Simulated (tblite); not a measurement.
Compound: C3H8Br2OSi2.
Atom-mapped SMILES: `[Br:1][Si:2]1([Br:3])[CH2:4][CH2:5][CH2:6][SiH2:7][O:8]1` (hydrogens: H9, H10 on C4; H11, H12 on C5; H13, H14 on C6; H15, H16 on Si7)

Computed with GFN2-xTB (tblite), gas phase: L-BFGS steps from a force-field or distance-geometry start until the largest atomic force falls under 0.01 eV/Å.

Step 91: E = -718.2327 eV
```
atom  x, y, z in Å  |  force x, y, z in eV/Å
Br1    -1.7195    2.4375    1.9211    0.001  -0.002   0.004
Si2    -1.1464    1.3443    0.0960    0.013  -0.043   0.043
Br3    -2.2895    2.1258   -1.6185   -0.029   0.045  -0.033
C4     -1.3656   -0.5268    0.2534    0.005  -0.009  -0.004
C5     -0.0523   -1.2177    0.6290   -0.007  -0.007   0.008
C6      1.0486   -1.0191   -0.4206   -0.013   0.001   0.017
Si7     1.6963    0.7690   -0.5026   -0.012  -0.029  -0.006
O8      0.3947    1.7153   -0.1592   -0.008  -0.026  -0.023
H9     -1.7210   -0.9338   -0.6967   -0.002  -0.019  -0.012
H10    -2.1245   -0.7784    0.9978    0.010   0.042  -0.004
H11    -0.2505   -2.2880    0.7453    0.011  -0.001  -0.005
H12     0.2919   -0.8499    1.6002    0.008   0.019  -0.003
H13     1.8692   -1.6994   -0.1944    0.040  -0.004   0.026
H14     0.6627   -1.3350   -1.3932   -0.028   0.015  -0.030
H15     2.0848    1.1682   -1.8469   -0.001   0.012  -0.002
H16     2.6134    1.0972    0.5778    0.014   0.006   0.024
```

Step 92: E = -718.2332 eV
```
atom  x, y, z in Å  |  force x, y, z in eV/Å
Br1    -1.7106    2.4342    1.9240    0.003  -0.005  -0.006
Si2    -1.1476    1.3450    0.0924    0.017  -0.028   0.049
Br3    -2.2994    2.1296   -1.6153   -0.026   0.039  -0.023
C4     -1.3641   -0.5257    0.2525   -0.001  -0.010  -0.004
C5     -0.0515   -1.2179    0.6284   -0.017  -0.007   0.023
C6      1.0504   -1.0196   -0.4201   -0.012   0.000   0.025
Si7     1.6959    0.7691   -0.5027   -0.020  -0.025  -0.018
O8      0.3916    1.7168   -0.1726   -0.001  -0.030  -0.018
H9     -1.7191   -0.9337   -0.6970   -0.012  -0.023  -0.014
H10    -2.1227   -0.7745    0.9981    0.008   0.032  -0.010
H11    -0.2519   -2.2877    0.7442    0.013  -0.010  -0.014
H12     0.2903   -0.8534    1.6018    0.019   0.031  -0.013
H13     1.8720   -1.6980   -0.1901    0.027   0.000   0.013
H14     0.6657   -1.3366   -1.3931   -0.020   0.012  -0.017
H15     2.0879    1.1671   -1.8467    0.006   0.009   0.007
H16     2.6055    1.0945    0.5848    0.016   0.014   0.021
```

**Question.** Estimate the geometry and energy of step 93. (The exact step hangs on the optimiser's Hessian estimate; all steps are aligned on step 92, rigid shifts and turns removed.)

**Answer.** E = -718.2337 eV, largest force 0.047 eV/Å
```
atom  x, y, z in Å  |  force x, y, z in eV/Å
Br1    -1.7020    2.4315    1.9263    0.004  -0.010  -0.012
Si2    -1.1485    1.3448    0.0896    0.012   0.001   0.035
Br3    -2.3095    2.1360   -1.6108   -0.013   0.026  -0.004
C4     -1.3629   -0.5253    0.2505   -0.003  -0.008  -0.004
C5     -0.0515   -1.2187    0.6281   -0.019  -0.006   0.029
C6      1.0524   -1.0209   -0.4184   -0.009  -0.001   0.024
Si7     1.6955    0.7685   -0.5030   -0.019  -0.012  -0.024
O8      0.3889    1.7171   -0.1844    0.004  -0.031  -0.013
H9     -1.7174   -0.9345   -0.6985   -0.019  -0.024  -0.013
H10    -2.1216   -0.7700    0.9971    0.000   0.015  -0.011
H11    -0.2536   -2.2881    0.7426    0.013  -0.016  -0.016
H12     0.2885   -0.8562    1.6029    0.022   0.037  -0.018
H13     1.8753   -1.6970   -0.1839    0.011   0.003   0.000
H14     0.6696   -1.3390   -1.3922   -0.009   0.006  -0.003
H15     2.0889    1.1668   -1.8469    0.013   0.003   0.016
H16     2.5999    1.0942    0.5894    0.012   0.016   0.012
```

The energy changes by -0.0005 eV. The first-order estimate −F·Δx gives -0.0006 eV and the mean of the old and new forces, exact on a quadratic surface, -0.0005 eV. The step makes an angle of 78° with the force vector and moves no atom by more than 0.013 Å.

What follows is the cost of the whole relaxation. On an Arm Neoverse V1 with one thread, shared host, this took 1.4 s wall.
